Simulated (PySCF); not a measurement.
These compounds are isomers of formula C5H10FNSi2.

A. SMILES C[C@H]([SiH3])[SiH2]/C(C#N)=C\F
B. SMILES C=N[C@@H]1[SiH2]C=C[SiH2][C@@H]1F
C. SMILES [H]/N=C\[C@@H]1[SiH2]C=C[SiH2][C@@H]1F

Spectrum 1. $^{13}$C{$^{1}$H} NMR (computed): δ 175.2 (CH), 156.1 (CH), 149.7 (CH), 86.7 (CH), 43.8 (CH).

Spectrum 2. $^{13}$C{$^{1}$H} NMR (computed): δ 160.9 (CH), 152.5 (CH2), 145.2 (CH), 92.8 (CH), 67.7 (CH).

Spectrum 3. $^{13}$C{$^{1}$H} NMR (computed): δ 180.8 (CH), 120.0 (C), 98.1 (C), 13.9 (CH3), 0.1 (CH).

How the numbers were obtained: coordinates at the GFN2-xTB level, PBE0/pcSseg-1 with gauge-including orbitals, in PySCF 2.14 (rapidly exchanging positions averaged, relativity neglected, no solvent, single conformer).

Referencing at the same level of theory: $^{13}$C (σref 186.93) vs TMS. Splittings of carbon signals by F and P are missing where no couplings were computed. Shifts are as computed. Against solution values, carbons near 30 ppm lie about +3 ppm off and those near 130 ppm about +5 ppm. Of 1309 compounds with measured shifts, 239 miss one by over three times the rms of a fit or turn the order of signals round; such compounds aren't used in these exercises.

Task: Which spectrum belongs to which compound?

Result: 1–C, 2–B, 3–A.

- Spectrum 1 (C): 5 $^{13}$C signals; δC 156.1 is an alkene CH; δC 149.7 is an alkene CH.
- Spectrum 2 (B): 5 $^{13}$C signals; δC 160.9 is an alkene CH; δC 145.2 is an alkene CH.
- Spectrum 3 (A): 5 $^{13}$C signals; δC 120.0 is a nitrile carbon; δC 13.9 is a methyl carbon.

Time and hardware: 3 timed runs behind this (PBE0/pcSseg-1 NMR shielding; inputs of 19 atoms) took 28 to 60 s of wall time each, on one thread of AMD EPYC 9R45 or Arm Neoverse V1. The hosts were shared with other jobs, which can slow a run.
